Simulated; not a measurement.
Geometry (Å), basis def2-TZVPPD:
```xyz
2

Ag     0.00000     0.00000    -0.32093
F      0.00000     0.00000     1.67595
```

Output of a run of the program:

```
WARN dft: RAYON_NUM_THREADS=1 ignored (pool sized by the plan → 1); use --threads N
Functional definition: HF
integrals: 0.03 GiB planned
332 factors; integrals over basis functions are off by at most 1.6e0 eV
268 factors; integrals over basis functions are off by at most 1.0e0 eV
mean field: 0.16 GiB planned
mean field evaluation 1: about -6678.7013 eV, gradient 1.8e1 eV
mean field evaluation 2: about -6679.6081 eV, gradient 1.3e1 eV
mean field evaluation 4: about -6680.1218 eV, gradient 1.3e0 eV
mean field evaluation 8: about -6680.1814 eV, gradient 6.0e-1 eV
mean field evaluation 16: about -6679.8938 eV, gradient 8.8e-1 eV
mean field evaluation 32: about -6676.1000 eV, gradient 2.0e1 eV
mean field evaluation 64: about -6679.8878 eV, gradient 4.4e-1 eV
mean field evaluation 96: about -6679.4834 eV, gradient 5.7e0 eV
mean field evaluation 128: about -6680.1216 eV, gradient 1.3e0 eV
mean field -6680.22333834 eV, -245.4936796659 hartree, gradient 1.1e-6 eV, S^2 2.011221; 17 other end points of the search recorded, 0 dependent functions left out
5 core orbitals not correlated
reference -6680.22333834 eV, -245.4936796659 hartree; 10, 8 occupied and 81, 83 virtual orbitals, 268 factors
second order -16.84196001 eV of doubles, -0.00000000 eV of singles
Total energy: -6697.06529835 eV, -246.1126102803 hartree
```

**Question.** Write an input that produces this run.

**Answer.** This is not unique; one that fits is 
```yaml
crystal:
  periodic: [false, false, false]
  atoms:
    - {symbol: Ag, position_ang: [-0.00000000, -0.00000000, -0.32092593]}
    - {symbol: F, position_ang: [0.00000000, 0.00000000, 1.67594652]}
basis:
  gaussian:
    orbitals: def2-TZVPPD.json
    fitting: {mean_field: def2-universal-jkfit, correlation: def2-TZVPPD-RIFIT.json}
magnetization: {spin_polarized: true, initial_magnetization: 2}
correlation: {method: mp2, electrons: outside_noble_gas}
``` A basis named .json is the Basis Set Exchange file of that set.

Keys are those of the program.
